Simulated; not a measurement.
The numbers below are computed, except where a source is named.
The californium ion Cf6+, 92 electrons, occupied as [Xe] 4f14 5d10 5f7 6s1 6p6 (not the ground configuration). Code: a radial shooting solver on a logarithmic mesh with Libxc functionals. Model: scalar-relativistic Kohn-Sham, PBE, spin-polarised, spherical densities, finite nucleus; open shells are filled with parallel spins first (spin-orbit coupling, left out, can overturn this in heavy ions); Fermi nuclear charge, rms radius 5.84 fm (estimated from 0.836 A^(1/3) + 0.57 fm).

Normalised radial functions P(r) = r R(r), r in bohr:

r	6p up	6p down	5f down
0.002183	0.0110	0.0106	0.0000
0.002911	0.0171	0.0166	0.0000
0.003883	0.0264	0.0256	0.0000
0.005179	0.0403	0.0390	0.0000
0.006908	0.0603	0.0583	0.0001
0.009287	0.0886	0.0857	0.0002
0.01239	0.1236	0.1195	0.0005
0.01652	0.1620	0.1567	0.0013
0.02204	0.1933	0.1870	0.0035
0.02939	0.1972	0.1907	0.0090
0.0392	0.1469	0.1420	0.0224
0.0527	0.0201	0.0194	0.0533
0.07029	-0.1506	-0.1457	0.1143
0.09375	-0.2694	-0.2606	0.2203
0.125	-0.1998	-0.1932	0.3708
0.1668	0.0865	0.0838	0.5211
0.2224	0.3598	0.3482	0.5666
0.2967	0.2655	0.2565	0.3831
0.3989	-0.2292	-0.2225	-0.0762
0.532	-0.5577	-0.5388	-0.6301
0.7096	-0.2331	-0.2224	-1.0125
0.9464	0.5137	0.4997	-1.0480
1.262	0.9855	0.9658	-0.8076
1.684	0.8584	0.8665	-0.4761
2.263	0.4197	0.4433	-0.1980
3.019	0.1170	0.1309	-0.0554
4.026	0.0158	0.0190	-0.0086

6p up: eigenvalue -97.233 eV, 4 radial nodes at r = 0.0546, 0.155, 0.352, 0.780 bohr, <r> = 1.46 bohr, 90 % of the charge inside 2.07 bohr. 6p down: eigenvalue -93.326 eV, 4 radial nodes at r = 0.0546, 0.155, 0.352, 0.779 bohr, <r> = 1.49 bohr, 90 % of the charge inside 2.11 bohr. 5f down (empty): eigenvalue -80.059 eV, 1 radial node at r = 0.383 bohr, <r> = 1.03 bohr, 90 % of the charge inside 1.59 bohr.

Run time: the calculation behind this needed 0.44 s on one thread (processor not recorded).
